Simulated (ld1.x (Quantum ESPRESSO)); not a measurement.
## Logarithmic derivatives: Th, TM

| Item | Value |
| --- | --- |
| Element | Th (Z = 90) |
| Generator | ld1.x (Quantum ESPRESSO) 7.5 |
| Type | norm-conserving Troullier–Martins (Kleinman–Bylander form) |
| Functional | LDA (PZ) |
| Relativity | fully relativistic |
| Frozen core | [Xe] 4f14 5d10 |
| Valence charge | 12 |
| Reference configuration | 5f0 6s2 6p6 6d2 7s1 7p0 (charge +1) |
| Partial waves | 6s (bound): rc 2.45 bohr; 6d (bound): rc 3.15 bohr; 5f (bound, empty): rc 1.25 bohr; 6p (bound): rc 2.20 bohr |
| Local potential | the p channel |
| Core correction | none |

Open shells are filled in proportion to 2j + 1 (rel_dist='average').

Occupied shells without a wave of their own: 7s. They enter only through the test configuration that unscreens the potential.

The phase is arctan(r·u′/u) with u = r·R(r), unwrapped; energies in Ry, scanned from -6 to 5 Ry. A pole is an energy at which the radial function vanishes at the test radius. The pseudo phase is shifted by a multiple of π to meet the all-electron one at the reference energy, and phase errors are pseudo minus all-electron; the curves can meet again beyond the range given. Levels narrower than the energy grid can be missing from the lists of poles.

```json
{"channel": "s", "radius (bohr)": "3.38", "reference energy (Ry)": "-3.82", "poles, all-electron": "-3.79, 1.11", "poles, pseudo": "-3.79, 0.54, 4.93", "unbroken range about the reference energy with phases within 0.05 rad": "below -1.4", "phase error 1 Ry above the reference energy (rad)": "-0.002"}
{"channel": "p1/2", "radius (bohr)": "3.38", "reference energy (Ry)": "-2.60", "poles, all-electron": "-2.53, 2.01", "poles, pseudo": "-2.06, 2.19", "unbroken range about the reference energy with phases within 0.05 rad": "not even at the reference energy", "phase error 1 Ry above the reference energy (rad)": "-3.063"}
{"channel": "p3/2", "radius (bohr)": "3.38", "reference energy (Ry)": "-2.02", "poles, all-electron": "-1.86, 2.71", "poles, pseudo": "-2.06, 2.19", "unbroken range about the reference energy with phases within 0.05 rad": "not even at the reference energy", "phase error 1 Ry above the reference energy (rad)": "-0.048"}
{"channel": "d3/2", "radius (bohr)": "3.38", "reference energy (Ry)": "-0.67", "poles, all-electron": "-0.06, 4.61", "poles, pseudo": "-0.07, 4.12", "unbroken range about the reference energy with phases within 0.05 rad": "below 1.3", "phase error 1 Ry above the reference energy (rad)": "-0.004"}
{"channel": "d5/2", "radius (bohr)": "3.38", "reference energy (Ry)": "-0.63", "poles, all-electron": "0.05, 4.80", "poles, pseudo": "0.04, 4.20", "unbroken range about the reference energy with phases within 0.05 rad": "below 1.3", "phase error 1 Ry above the reference energy (rad)": "-0.005"}
{"channel": "f5/2", "radius (bohr)": "3.38", "reference energy (Ry)": "-0.75", "poles, all-electron": "-0.68, 2.58", "poles, pseudo": "-0.68, 2.70", "unbroken range about the reference energy with phases within 0.05 rad": "below 0.7", "phase error 1 Ry above the reference energy (rad)": "+0.006"}
{"channel": "f7/2", "radius (bohr)": "3.38", "reference energy (Ry)": "-0.71", "poles, all-electron": "-0.62, 2.62", "poles, pseudo": "-0.62, 2.75", "unbroken range about the reference energy with phases within 0.05 rad": "below 0.7", "phase error 1 Ry above the reference energy (rad)": "+0.006"}
```

A Bessel basis up to 400 Ry misses an occupied level by 0.49 Ry, so cutoffs and ghosts were not judged. The potential misses its own reference levels by up to 5.7 eV, so it is not fit for use.

Phases in the s channel:

```json
{"E (Ry)": "-6.00", "all-electron": "1.433", "pseudo": "1.433"}
{"E (Ry)": "-5.48", "all-electron": "1.423", "pseudo": "1.423"}
{"E (Ry)": "-4.96", "all-electron": "1.411", "pseudo": "1.411"}
{"E (Ry)": "-4.44", "all-electron": "1.392", "pseudo": "1.392"}
{"E (Ry)": "-3.92", "all-electron": "1.271", "pseudo": "1.270"}
{"E (Ry)": "-3.40", "all-electron": "-1.747", "pseudo": "-1.748"}
{"E (Ry)": "-2.88", "all-electron": "-1.786", "pseudo": "-1.788"}
{"E (Ry)": "-2.36", "all-electron": "-1.832", "pseudo": "-1.836"}
{"E (Ry)": "-1.84", "all-electron": "-1.910", "pseudo": "-1.921"}
{"E (Ry)": "-1.32", "all-electron": "-2.090", "pseudo": "-2.145"}
{"E (Ry)": "-0.80", "all-electron": "-2.829", "pseudo": "-3.308"}
{"E (Ry)": "-0.28", "all-electron": "-4.209", "pseudo": "-4.423"}
{"E (Ry)": "0.24", "all-electron": "-4.545", "pseudo": "-4.648"}
{"E (Ry)": "0.76", "all-electron": "-4.664", "pseudo": "-4.752"}
{"E (Ry)": "1.28", "all-electron": "-4.732", "pseudo": "-4.839"}
{"E (Ry)": "1.80", "all-electron": "-4.787", "pseudo": "-4.968"}
{"E (Ry)": "2.32", "all-electron": "-4.845", "pseudo": "-5.402"}
{"E (Ry)": "2.84", "all-electron": "-4.929", "pseudo": "-7.205"}
{"E (Ry)": "3.36", "all-electron": "-5.109", "pseudo": "-7.636"}
{"E (Ry)": "3.88", "all-electron": "-5.876", "pseudo": "-7.753"}
{"E (Ry)": "4.40", "all-electron": "-7.299", "pseudo": "-7.812"}
{"E (Ry)": "4.92", "all-electron": "-7.610", "pseudo": "-7.853"}
```

Time and hardware: the calculation behind this took 2.7 s (wall time) on one thread (processor not recorded).
